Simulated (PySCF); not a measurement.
PySCF input for Al(F)2(OH)(OH2) (AlF2H3O2), SMILES O.[OH][Al]([F])[F] (of its parts, which are bonded in the computed structure), neutral, multiplicity 1, PBE0/def2-TZVP. Coordinates come from a B3LYP-D3(BJ)/def2-SVP optimisation. Other conformers were not sampled.

```python
import numpy as np
from pyscf import gto, scf, dft, lo
from pyscf.data import radii
from pyscf.prop.polarizability import rks as pol

mol = gto.M(
    atom='''
    Al    0.16409175   -0.11015993   -0.18484435
    F     1.13098761    1.25436211   -0.02369508
    F     0.45399824   -1.35083352    0.90560621
    O    -0.45763594   -0.54901294   -1.70238500
    H    -0.34318658   -0.04853920   -2.51304377
    O    -1.26509730    0.64853063    0.94977700
    H    -1.34371939    0.05450041    1.71636940
    H    -0.92929365    1.49821901    1.28331468
    ''',
    basis='def2-TZVP',
    charge=0,
    spin=0,
    max_memory=1600,
    verbose=4,
)
mf = dft.RKS(mol, xc='pbe0').density_fit(auxbasis='def2-universal-jkfit')
mf.grids.level = 3
mf.conv_tol = 1e-10
mf.max_cycle = 100
mf.kernel()
mf.analyze()

# [left out here: the lines that compute and print the populations, bond orders and multipoles]
```

Log of the run:

```
[...]
MO #79  energy= 1.68415811066983   occ= 0
MO #80  energy= 1.68864102332755   occ= 0
MO #81  energy= 1.73036892792869   occ= 0
MO #82  energy= 1.87412047603882   occ= 0
MO #83  energy= 1.95044168660614   occ= 0
MO #84  energy= 2.0246762019408    occ= 0
MO #85  energy= 2.03491981204847   occ= 0
MO #86  energy= 2.05382759727432   occ= 0
MO #87  energy= 2.08981715614953   occ= 0
MO #88  energy= 2.10768422660991   occ= 0
MO #89  energy= 2.11237391954596   occ= 0
MO #90  energy= 2.15582158475915   occ= 0
MO #91  energy= 2.168367538623     occ= 0
MO #92  energy= 2.20933418329248   occ= 0
MO #93  energy= 2.22739725657545   occ= 0
MO #94  energy= 2.25469313433      occ= 0
MO #95  energy= 2.31511508987329   occ= 0
MO #96  energy= 2.32764741235285   occ= 0
MO #97  energy= 2.37456410528739   occ= 0
MO #98  energy= 2.41756024817219   occ= 0
MO #99  energy= 2.43817602297714   occ= 0
MO #100 energy= 2.45107346920684   occ= 0
MO #101 energy= 2.47330038109056   occ= 0
MO #102 energy= 2.57255696117524   occ= 0
MO #103 energy= 2.5743541225305    occ= 0
MO #104 energy= 2.59567624146854   occ= 0
MO #105 energy= 2.60180644809395   occ= 0
MO #106 energy= 2.70700257250816   occ= 0
MO #107 energy= 2.75326228720701   occ= 0
MO #108 energy= 2.8118555349948    occ= 0
MO #109 energy= 2.84283091613762   occ= 0
MO #110 energy= 2.98262100667311   occ= 0
MO #111 energy= 3.06605088562046   occ= 0
MO #112 energy= 3.32842674093246   occ= 0
MO #113 energy= 3.36242417103359   occ= 0
MO #114 energy= 3.3913241601828    occ= 0
MO #115 energy= 3.43070734271117   occ= 0
MO #116 energy= 3.48742517634859   occ= 0
MO #117 energy= 3.57380944777827   occ= 0
MO #118 energy= 3.65623150057825   occ= 0
MO #119 energy= 3.74040812052102   occ= 0
MO #120 energy= 3.83892820623687   occ= 0
MO #121 energy= 3.92239904931619   occ= 0
MO #122 energy= 4.04084373457738   occ= 0
MO #123 energy= 4.07663387264114   occ= 0
MO #124 energy= 5.03683535371692   occ= 0
MO #125 energy= 5.12772995680768   occ= 0
MO #126 energy= 5.16886171891942   occ= 0
MO #127 energy= 5.18083096941751   occ= 0
MO #128 energy= 5.20223386077807   occ= 0
MO #129 energy= 5.22081650400464   occ= 0
MO #130 energy= 5.30899576545074   occ= 0
MO #131 energy= 5.35249870970893   occ= 0
MO #132 energy= 5.38811558374481   occ= 0
MO #133 energy= 5.46416395178135   occ= 0
MO #134 energy= 5.4929675931506    occ= 0
MO #135 energy= 5.89864187842783   occ= 0
MO #136 energy= 6.18630736068474   occ= 0
MO #137 energy= 6.28544178882988   occ= 0
MO #138 energy= 6.40359858227934   occ= 0
MO #139 energy= 6.40760800526193   occ= 0
MO #140 energy= 6.44213707919908   occ= 0
MO #141 energy= 6.46651499210692   occ= 0
MO #142 energy= 6.53697852602085   occ= 0
MO #143 energy= 6.59783496781984   occ= 0
MO #144 energy= 6.76981303907773   occ= 0
MO #145 energy= 6.84957840150313   occ= 0
MO #146 energy= 6.89417874564661   occ= 0
MO #147 energy= 6.9011742560833    occ= 0
MO #148 energy= 6.9156514942071    occ= 0
MO #149 energy= 6.91959058565435   occ= 0
MO #150 energy= 6.92026383828977   occ= 0
MO #151 energy= 6.92211955544548   occ= 0
MO #152 energy= 6.92746909911315   occ= 0
MO #153 energy= 6.93215407624679   occ= 0
MO #154 energy= 6.93408329499536   occ= 0
MO #155 energy= 6.93563602798126   occ= 0
MO #156 energy= 6.94755215595977   occ= 0
MO #157 energy= 6.95132001140564   occ= 0
MO #158 energy= 6.9538325254135    occ= 0
MO #159 energy= 6.95822685992396   occ= 0
MO #160 energy= 6.9679110372003    occ= 0
MO #161 energy= 7.08013262680606   occ= 0
MO #162 energy= 8.09428622584918   occ= 0
MO #163 energy= 8.3532846781677    occ= 0
MO #164 energy= 8.39115057088621   occ= 0
MO #165 energy= 8.41336311022072   occ= 0
MO #166 energy= 8.44369048849167   occ= 0
MO #167 energy= 8.58012837954811   occ= 0
MO #168 energy= 8.59292729785857   occ= 0
MO #169 energy= 8.6196757189901    occ= 0
MO #170 energy= 8.67502197827271   occ= 0
MO #171 energy= 8.7434048846963    occ= 0
MO #172 energy= 8.80928109690104   occ= 0
MO #173 energy= 9.47464746496977   occ= 0
MO #174 energy= 9.78409874724141   occ= 0
MO #175 energy= 9.79007528713228   occ= 0
MO #176 energy= 43.4302530482456   occ= 0
MO #177 energy= 43.5398881111384   occ= 0
MO #178 energy= 56.956883177571    occ= 0
MO #179 energy= 56.9825973699108   occ= 0
 ** Mulliken pop on meta-lowdin orthogonal AOs  **
 ** Mulliken pop  **
pop of  0 Al 1s           1.99996
pop of  0 Al 2s           1.99921
pop of  0 Al 3s           0.48263
pop of  0 Al 4s           0.00728
pop of  0 Al 5s           0.00014
pop of  0 Al 2px          1.99986
pop of  0 Al 2py          1.99988
pop of  0 Al 2pz          1.99988
pop of  0 Al 3px          0.33670
pop of  0 Al 3py          0.33474
pop of  0 Al 3pz          0.36751
pop of  0 Al 4px          0.00646
pop of  0 Al 4py          0.01073
pop of  0 Al 4pz          0.00832
pop of  0 Al 5px          0.00029
pop of  0 Al 5py          0.00038
pop of  0 Al 5pz          0.00032
pop of  0 Al 6px          0.00035
pop of  0 Al 6py          0.00061
pop of  0 Al 6pz          0.00052
pop of  0 Al 3dxy         0.00771
pop of  0 Al 3dyz         0.01129
pop of  0 Al 3dz^2        0.01134
pop of  0 Al 3dxz         0.01268
pop of  0 Al 3dx2-y2      0.01018
pop of  0 Al 4dxy         0.00259
pop of  0 Al 4dyz         0.00267
pop of  0 Al 4dz^2        0.00200
pop of  0 Al 4dxz         0.00157
pop of  0 Al 4dx2-y2      0.00172
pop of  0 Al 4f-3         0.00096
pop of  0 Al 4f-2         0.00132
pop of  0 Al 4f-1         0.00136
pop of  0 Al 4f+0         0.00153
pop of  0 Al 4f+1         0.00131
pop of  0 Al 4f+2         0.00044
pop of  0 Al 4f+3         0.00052
pop of  1 F 1s            1.99997
pop of  1 F 2s            1.84114
pop of  1 F 3s            0.00202
pop of  1 F 4s            0.00025
pop of  1 F 5s            0.00004
pop of  1 F 2px           1.90916
pop of  1 F 2py           1.88348
pop of  1 F 2pz           1.92548
pop of  1 F 3px           0.00195
pop of  1 F 3py           0.00148
pop of  1 F 3pz           0.00200
pop of  1 F 4px           0.00059
pop of  1 F 4py           0.00093
pop of  1 F 4pz           0.00029
pop of  1 F 3dxy          0.00233
pop of  1 F 3dyz          0.00079
pop of  1 F 3dz^2         0.00086
pop of  1 F 3dxz          0.00051
pop of  1 F 3dx2-y2       0.00148
pop of  1 F 4dxy          0.00045
pop of  1 F 4dyz          0.00013
pop of  1 F 4dz^2         0.00017
pop of  1 F 4dxz          0.00008
pop of  1 F 4dx2-y2       0.00026
pop of  1 F 4f-3          0.00003
pop of  1 F 4f-2          0.00002
pop of  1 F 4f-1          0.00002
pop of  1 F 4f+0          0.00001
pop of  1 F 4f+1          0.00001
pop of  1 F 4f+2          0.00000
pop of  1 F 4f+3          0.00005
pop of  2 F 1s            1.99997
pop of  2 F 2s            1.83878
pop of  2 F 3s            0.00164
pop of  2 F 4s            0.00027
pop of  2 F 5s            0.00004
pop of  2 F 2px           1.92372
pop of  2 F 2py           1.89566
pop of  2 F 2pz           1.89833
pop of  2 F 3px           0.00216
pop of  2 F 3py           0.00131
pop of  2 F 3pz           0.00180
pop of  2 F 4px           0.00029
pop of  2 F 4py           0.00082
pop of  2 F 4pz           0.00066
pop of  2 F 3dxy          0.00097
pop of  2 F 3dyz          0.00247
pop of  2 F 3dz^2         0.00095
pop of  2 F 3dxz          0.00061
pop of  2 F 3dx2-y2       0.00113
pop of  2 F 4dxy          0.00017
pop of  2 F 4dyz          0.00049
pop of  2 F 4dz^2         0.00016
pop of  2 F 4dxz          0.00010
pop of  2 F 4dx2-y2       0.00020
pop of  2 F 4f-3          0.00001
pop of  2 F 4f-2          0.00003
pop of  2 F 4f-1          0.00004
pop of  2 F 4f+0          0.00002
pop of  2 F 4f+1          0.00000
pop of  2 F 4f+2          0.00004
pop of  2 F 4f+3          0.00001
pop of  3 O 1s            1.99996
pop of  3 O 2s            1.62575
pop of  3 O 3s            0.00229
pop of  3 O 4s            0.00080
pop of  3 O 5s            0.00008
pop of  3 O 2px           1.85764
pop of  3 O 2py           1.77993
pop of  3 O 2pz           1.50789
pop of  3 O 3px           0.00550
pop of  3 O 3py           0.00401
pop of  3 O 3pz           0.00364
pop of  3 O 4px           0.00061
pop of  3 O 4py           0.00058
pop of  3 O 4pz           0.00127
pop of  3 O 3dxy          0.00180
pop of  3 O 3dyz          0.00315
pop of  3 O 3dz^2         0.00142
pop of  3 O 3dxz          0.00117
pop of  3 O 3dx2-y2       0.00184
pop of  3 O 4dxy          0.00020
pop of  3 O 4dyz          0.00022
pop of  3 O 4dz^2         0.00024
pop of  3 O 4dxz          0.00020
pop of  3 O 4dx2-y2       0.00017
pop of  3 O 4f-3          0.00001
pop of  3 O 4f-2          0.00004
pop of  3 O 4f-1          0.00046
pop of  3 O 4f+0          0.00026
pop of  3 O 4f+1          0.00021
pop of  3 O 4f+2          0.00010
pop of  3 O 4f+3          0.00002
pop of  4 H 1s            0.63119
pop of  4 H 2s            0.00594
pop of  4 H 3s            0.00586
pop of  4 H 2px           0.00163
pop of  4 H 2py           0.00148
pop of  4 H 2pz           0.00079
pop of  5 O 1s            1.99995
pop of  5 O 2s            1.59550
pop of  5 O 3s            0.00174
pop of  5 O 4s            0.00086
pop of  5 O 5s            0.00007
pop of  5 O 2px           1.88030
pop of  5 O 2py           1.44305
pop of  5 O 2pz           1.61262
pop of  5 O 3px           0.00291
pop of  5 O 3py           0.00469
pop of  5 O 3pz           0.00185
pop of  5 O 4px           0.00083
pop of  5 O 4py           0.00063
pop of  5 O 4pz           0.00095
pop of  5 O 3dxy          0.00192
pop of  5 O 3dyz          0.00341
pop of  5 O 3dz^2         0.00224
pop of  5 O 3dxz          0.00185
pop of  5 O 3dx2-y2       0.00164
pop of  5 O 4dxy          0.00021
pop of  5 O 4dyz          0.00011
pop of  5 O 4dz^2         0.00012
pop of  5 O 4dxz          0.00017
pop of  5 O 4dx2-y2       0.00015
pop of  5 O 4f-3          0.00012
pop of  5 O 4f-2          0.00010
pop of  5 O 4f-1          0.00023
pop of  5 O 4f+0          0.00002
pop of  5 O 4f+1          0.00004
pop of  5 O 4f+2          0.00032
pop of  5 O 4f+3          0.00022
pop of  6 H 1s            0.59184
pop of  6 H 2s            0.00679
pop of  6 H 3s            0.00663
pop of  6 H 2px           0.00137
pop of  6 H 2py           0.00072
pop of  6 H 2pz           0.00075
pop of  7 H 1s            0.59271
pop of  7 H 2s            0.00678
pop of  7 H 3s            0.00661
pop of  7 H 2px           0.00134
pop of  7 H 2py           0.00096
pop of  7 H 2pz           0.00058
 [note: PySCF takes these on meta-Lowdin orbitals]
 ** Mulliken atomic charges  **
charge of    0Al =      1.37307
charge of    1F =     -0.57598
charge of    2F =     -0.57285
charge of    3O =     -0.80145
charge of    4H =      0.35311
charge of    5O =     -0.55882
charge of    6H =      0.39190
charge of    7H =      0.39103
Dipole moment(X, Y, Z, Debye): -2.53017,  2.52613,  1.85507
Mulliken charges [ 0.7465 -0.3935 -0.3908 -0.5758  0.3198 -0.4775  0.3866  0.3847] spin [0. 0. 0. 0. 0. 0. 0. 0.]
lowdin charges [-0.438  -0.0587 -0.0537 -0.1305  0.1818  0.0531  0.2236  0.2224] spin [0. 0. 0. 0. 0. 0. 0. 0.]
meta_lowdin charges [ 1.3731 -0.576  -0.5728 -0.8015  0.3531 -0.5588  0.3919  0.391 ] spin [0. 0. 0. 0. 0. 0. 0. 0.]
IAO charges [ 1.486  -0.6086 -0.607  -0.8533  0.3708 -0.6072  0.41    0.4093] spin [0. 0. 0. 0. 0. 0. 0. 0.]
bond order Al1-F2: Mayer 1.024, Wiberg (Lowdin) 1.613
bond order Al1-F3: Mayer 1.032, Wiberg (Lowdin) 1.615
bond order Al1-O4: Mayer 1.188, Wiberg (Lowdin) 1.681
bond order Al1-H5: Mayer 0.027, Wiberg (Lowdin) 0.112
bond order O4-H5: Mayer 0.885, Wiberg (Lowdin) 1.025
bond order Al1-O6: Mayer 0.490, Wiberg (Lowdin) 0.838
bond order O6-H7: Mayer 0.844, Wiberg (Lowdin) 0.978
bond order O6-H8: Mayer 0.846, Wiberg (Lowdin) 0.980
dipole / D [-2.5302  2.5261  1.8551] traceless quadrupole (Buckingham) / D A [[-3.5203 -4.9444 -9.108 ]
 [-4.9444 -6.5107  2.614 ]
 [-9.108   2.614  10.031 ]]
ESP charges [ 1.1688 -0.509  -0.476  -0.7879  0.3937 -0.6495  0.4334  0.4266]
Isotropic polarizability 29.5275047714
Polarizability anisotropy 3.34144346429
 [note: PySCF takes this from the diagonal of the tensor only, so it depends on the axes; with the off-diagonal elements the anisotropy is larger]
```

Self-consistency was reached.

Cost: about 40 core-seconds (a rough figure).
